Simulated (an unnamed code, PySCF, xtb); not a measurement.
Stretching the Ga1–H2 bond in ClFGaH (SMILES [F][GaH][Cl]) (multiplicity 1 held, fragments rigid). Energies count from the point at 1.542 Å.
Geometry at that point (charge 0, multiplicity 1):
| atom | x (Å) | y (Å) | z (Å) |
|---|---|---|---|
| Ga | -0.4204 | 0.0949 | -0.3452 |
| H | -1.6104 | -0.4186 | -1.1800 |
| F | -0.0046 | 1.7996 | -0.3318 |
| Cl | 0.8637 | -1.1012 | 0.8746 |

| level | energy at R = 4.933 Å (eV) | cost |
|---|---|---|
| GFN2-xTB | 3.457 | - |
| U-HF/LANL2DZ | 2.675 | - |
| U-HF/def2-TZVPP | 2.753 | - |
| R-PBE/def2-TZVPP | 4.604 | ×1 |
| U-r2SCAN/def2-TZVPP | 3.453 | - |
| U-B3LYP/def2-TZVPP | 3.491 | - |
| U-wB97X-V/def2-TZVPP | 3.638 | - |
| R-MP2/def2-TZVPP | 4.711 | - |
| U-MP2/def2-TZVPP | 3.413 | - |
| R-CCSD/def2-TZVPP | 4.012 | - |
| U-CCSD/def2-TZVPP | 3.557 | - |
| CASSCF(2,2)/def2-TZVPP | 3.195 | - |
| FIC-MRCISD on CASSCF(2,2)/def2-TZVPP | 3.509 | - |
| FIC-MRCISD+Q on CASSCF(2,2)/def2-TZVPP | 3.579 | - |

The rows run from 2.675 (U-HF/LANL2DZ) to 4.711 eV (R-MP2/def2-TZVPP). The 3 U-functionals in def2-TZVPP without D3 or D4 span 0.185, from U-r2SCAN to U-wB97X-V. R-CCSD ends too high (4.012 eV, against 3.557 for U-CCSD and 3.579 for FIC-MRCISD+Q), as do R-PBE and R-MP2: this is a failure of these methods on a closed-shell reference once the bond is broken, not the bond's true energy.

R- and RO- levels are restricted; in cc, def2 and unpolarised 6-31G sets they are followed outwards from rest. Unrestricted levels (U-) break spin symmetry where that is lower. Active spaces are followed from a long bond inwards. Curves can end on different states.

Frozen-core correlation. Filled d and f shells under p-block atoms count as core. Rows in LANL2DZ carry no dispersion term and start afresh at each structure. LANL2DZ brings its own core potentials from Na on.

Doubts at one or more of the structures used: a spin-contaminated determinant (U-HF/LANL2DZ, U-HF/def2-TZVPP, U-r2SCAN/def2-TZVPP, U-B3LYP/def2-TZVPP, U-wB97X-V/def2-TZVPP, U-MP2/def2-TZVPP, U-CCSD/def2-TZVPP); a restricted determinant that unrestricted orbitals would lower (R-PBE/def2-TZVPP, R-MP2/def2-TZVPP, R-CCSD/def2-TZVPP); other coupled-cluster roots lie near (R-CCSD/def2-TZVPP).

Codes used: unnamed code (Gaussian orbitals); PySCF for LANL2DZ rows; xtb for the GFN methods.  The GFN methods have no spin term and hold the electronic entropy of 300 K.

Costs are rough ratios of core time to R-PBE/def2-TZVPP (about 4 s over the structures, on one shared machine); a dash marks a level with no comparable run of its own.

The unnamed code is a quantum-chemistry and plane-wave program.
